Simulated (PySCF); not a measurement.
ECD: `InChI=1S/C5H7BrO2/c6-2-3-1-4(3)5(7)8/h3-4H,1-2H2,(H,7,8)/t3-,4+/m0/s1`

Molfile (atoms numbered from 1):
```
C5H7BrO2
     RDKit          3D

 15 15  0  0  0  0  0  0  0  0999 V2000
    2.1400   -0.5305   -1.1441 O   0  0  0  0  0  0  0  0  0  0  0  0
    1.7143    0.3597   -0.4552 C   0  0  0  0  0  0  0  0  0  0  0  0
    2.2950    1.5635   -0.3768 O   0  0  0  0  0  0  0  0  0  0  0  0
    0.5039    0.2796    0.3956 C   0  0  2  0  0  0  0  0  0  0  0  0
    0.1402   -1.0573    0.9920 C   0  0  0  0  0  0  0  0  0  0  0  0
   -0.6654   -0.5187   -0.1403 C   0  0  1  0  0  0  0  0  0  0  0  0
   -2.0527   -0.0160    0.1046 C   0  0  0  0  0  0  0  0  0  0  0  0
   -2.4895    1.4697   -1.1029 Br  0  0  0  0  0  0  0  0  0  0  0  0
    3.0721    1.6034   -0.9561 H   0  0  0  0  0  0  0  0  0  0  0  0
    0.3014    1.1812    0.9574 H   0  0  0  0  0  0  0  0  0  0  0  0
    0.8060   -1.8808    0.7852 H   0  0  0  0  0  0  0  0  0  0  0  0
   -0.2904   -1.0625    1.9818 H   0  0  0  0  0  0  0  0  0  0  0  0
   -0.5095   -0.9710   -1.1127 H   0  0  0  0  0  0  0  0  0  0  0  0
   -2.7995   -0.7856   -0.0880 H   0  0  0  0  0  0  0  0  0  0  0  0
   -2.1701    0.3733    1.1150 H   0  0  0  0  0  0  0  0  0  0  0  0
  1  2  2  0
  2  3  1  0
  2  4  1  0
  4  5  1  0
  5  6  1  0
  6  7  1  0
  7  8  1  0
  6  4  1  0
  3  9  1  0
  4 10  1  1
  5 11  1  0
  5 12  1  0
  6 13  1  6
  7 14  1  0
  7 15  1  0
M  END
```

Method: TDDFT wB97X-D/def2-SVPD circular dichroism and optical rotation, one conformer, gas phase (PySCF 2.14.0). Geometry: GFN2-xTB.

The molecule is flexible and this is one conformer; a measurement averages over conformers. The calculation is non-relativistic, which matters for the atoms heavier than Zn.

**Question.** What are the CIP labels of the stereocentres?

**Answer.** C4 R, C6 R.

**Question.** Which excitations and rotatory strengths does the calculation give?

**Answer.** Rotatory strengths R in 10⁻⁴⁰ esu² cm², velocity form and length form (origin at the centre of mass); f in length form.
| state | E (eV) | λ (nm) | f | R (velocity) | R (length) | main |
| --- | --- | --- | --- | --- | --- | --- |
| 1 | 6.00 | 207 | 0.0003 | -2.5 | -2.5 | HOMO−2→LUMO+1 0.75, HOMO−2→LUMO 0.15 |
| 2 | 6.13 | 202 | 0.001 | +2.4 | +2.4 | HOMO−1→LUMO 0.52, HOMO→LUMO 0.35 |
| 3 | 6.17 | 201 | 0.004 | +2.2 | +2.8 | HOMO→LUMO 0.51, HOMO−1→LUMO 0.36 |
| 4 | 7.69 | 161 | 0.252 | -93.6 | -99.2 | HOMO−3→LUMO 0.57, HOMO−3→LUMO+1 0.20 |
| 5 | 7.89 | 157 | 0.066 | -33.2 | -32.8 | HOMO−1→LUMO+3 0.34, HOMO→LUMO+3 0.24 |
| 6 | 7.93 | 156 | 0.086 | -4.2 | -4.8 | HOMO→LUMO+3 0.32, HOMO−1→LUMO+3 0.20 |
| 7 | 7.95 | 156 | 0.087 | +34.6 | +34.4 | HOMO−2→LUMO+2 0.57 |
| 8 | 8.05 | 154 | 0.017 | -18.5 | -18.6 | HOMO→LUMO+1 0.30, HOMO−4→LUMO+1 0.19 |

Among the states computed, the strongest CD band (largest |R|) is state 4. The largest dissymmetry factor in size, g = 4R/(D+G), with D and G the electric and magnetic dipole strengths, is -0.068 for state 1 (velocity form, f = 0.0003), among bands with |R| over 0.5. The mirror image has the same energies and oscillator strengths and all R with the opposite sign.

Run time: the PySCF run behind this (15 atoms in its input) needed 2.7 min of wall time on one thread of Arm Neoverse V2, with a peak memory of 1.2 GiB. The host was shared with other jobs.
